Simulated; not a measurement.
Results of a calculation; reference values are marked as such.
All-electron atom: Ac LXX in [Ar] 3d2. Code: a radial shooting solver on a logarithmic mesh with Libxc functionals. Model: Dirac Kohn-Sham, PBE, spin-unpolarised, spherical densities, point nucleus; open shells are shared between the two j in proportion to 2j + 1.

Normalised radial functions P(r) = r R(r) (large component), r in bohr:

```
   r/bohr * 3s1/2 (the largest magnitude, 2.96, reaches the edge; | marks zero)
0.0005648                             |  *
0.0007777                             |   *
  0.00108                             |    *
 0.001487                             |     *
 0.002064                             |       *
 0.002842                             |        *
 0.003914                             |         *
 0.005434                             |         *
 0.007483                             |         *
  0.01031                             |       *
  0.01431                             |  *
   0.0197                         *   |
  0.02735                 *           |
  0.03766             *               |
  0.05186                *            |
    0.072                             |*
  0.09915                             |                 *
   0.1365                             |                          *
   0.1895                             |                   *
    0.261                             |       *
   0.3624                             |*
    0.499                             *
```

3s1/2: eigenvalue -9707.7 eV, 2 radial nodes at r = 0.0166, 0.0709 bohr, <r> = 0.147 bohr, 90 % of the charge inside 0.215 bohr.

Time and hardware: the calculation behind this took 0.09 s (wall time) on one thread (processor not recorded).
